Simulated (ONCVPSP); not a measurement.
arsenic (As): ONCV pseudisation with PW91, scalar-relativistic reference atom.

* Element: As (Z = 33)
* Generator: ONCVPSP 4.0.1
* Type: optimised norm-conserving Vanderbilt (ONCV)
* Functional: PW91
* Relativity: scalar-relativistic
* Frozen core: [Ne]
* Valence charge: 23
* Reference configuration: 3s2 3p6 3d10 4s2 4p1 (charge +2)
* Partial waves: 3s+4s: rc 1.05 bohr, ncon 3, nbas 7, qcut 11.7 1/bohr, 2 projectors; 3p+4p: rc 0.95 bohr, ncon 4, nbas 8, qcut 12.8 1/bohr, 2 projectors; 3d: rc 1.05 bohr, ncon 4, nbas 8, qcut 16.1 1/bohr, 2 projectors, debl 0.4 Ha
* Local potential: polynomial inside 0.60 bohr (lpopt 4, dvloc0 0 Ha)
* Core correction: none

In the d channel the program set the typed energies aside and used -2.281, 0.250 Ha.

All-electron outer shells of the reference configuration (PW91, scalar-relativistic, ld1.x):

```csv
shell,level (eV),outermost node (bohr),outermost maximum (bohr)
2s,-1508.56,0.06,0.17
2p,-1325.70,–,0.14
3s,-211.69,0.25,0.52
3p,-155.12,0.22,0.52
3d,-62.06,–,0.47
4s,-33.57,0.73,1.57
4p,-22.76,0.77,1.83
```

Problem. Does the generator finish with these settings?

Solution. Yes, a potential is produced and its reference levels are reproduced.

Problem. Estimate the cutoffs (Ha) at which the residual kinetic energy of the hardest occupied pseudo-wave falls to 1 and 0.1 mHa per electron.

Solution. 101 Ha and 112 Ha.

Problem. Does the potential have ghost states?

Solution. No bound ghost flagged; no localised positive-energy state flagged.

Problem. Which valence shell sets the plane-wave cutoff?

Solution. 3d: 101 Ha for 1 mHa per electron, against 64 Ha for 3p.

Problem. Tests: 3s2 3p6 3d10 4s2 4p3; 3s2 3p6 3d10 4s2 4p2; 3s2 3p6 3d10 4s2 4p0; 3s2 3p6 3d10 4s0 4p5. Which has the largest error in its energy relative to the reference configuration, and how large is it?

Solution. 3s2 3p6 3d10 4s0 4p5, with +3.0 meV (all-electron minus pseudo) on -8.09 eV.

Run time: the ONCVPSP run behind this took 6 s of wall time on one thread (processor not recorded).
